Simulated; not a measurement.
Start from `C=CBC[SiH3]` and change one atom or group to get `[SiH3]CBS`.

PBE0-D4/def2-TZVP geometries, multiplicity 1. Each molecule was computed in one conformer, which needn't be the lowest.

| property | `C=CBC[SiH3]` |
| --- | --- |
| HOMO–LUMO gap (PBE/def2-TZVPP) / eV | 4.25 |
| size of the dipole moment (ωB97M-V/def2-TZVPP) / D | 1.09 |
| HOMO energy (B3LYP/def2-TZVPP) / eV | -7.89 |
| LUMO energy (PBE0/def2-TZVPP) / eV | -1.84 |
| LUMO energy (PBE/def2-TZVPP) / eV | -2.79 |
| LUMO energy (B3LYP/def2-TZVPP) / eV | -2.03 |

Question: Give the same properties after the change, and the shifts. (An estimate is asked.)

Answer: the program gave:
```tsv
property	`[SiH3]CBS`	shift
HOMO–LUMO gap (PBE/def2-TZVPP) / eV	4.96	0.71
size of the dipole moment (ωB97M-V/def2-TZVPP) / D	1.38	0.29
HOMO energy (B3LYP/def2-TZVPP) / eV	-7.75	0.14
LUMO energy (PBE0/def2-TZVPP) / eV	-0.96	0.88
LUMO energy (PBE/def2-TZVPP) / eV	-1.88	0.91
LUMO energy (B3LYP/def2-TZVPP) / eV	-1.14	0.89
```

With PBE0 the HOMO rises by 0.12 eV and the LUMO rises by 0.88 eV, so the gap widens by about 0.76 eV. PBE moves the HOMO by 0.19 eV and ωB97M-V by 0.17 eV. Dipoles are sizes alone; their direction can turn.

B3LYP here is the variant with VWN-RPA as its local correlation; programs differ in this.

Positive LUMOs are unbound, so they and the gaps depend on the basis.

Wall-clock times of runs on species here (11 to 14 atoms): PBE0-D4/def2-TZVPP single point (2 runs), 3.5 to 4.9 s each on 2 to 4 threads; B97M-V/def2-TZVPP single point, 15 s on 2 threads; PBE0-D4/def2-TZVP relaxation (2 runs), 56 to 87 s each on 2 to 4 threads; PBE0-D4/def2-TZVP vibrational analysis, 3.5 min on 2 threads. The processor was Arm Neoverse V1. The hosts were shared with other jobs. The program was a development build.
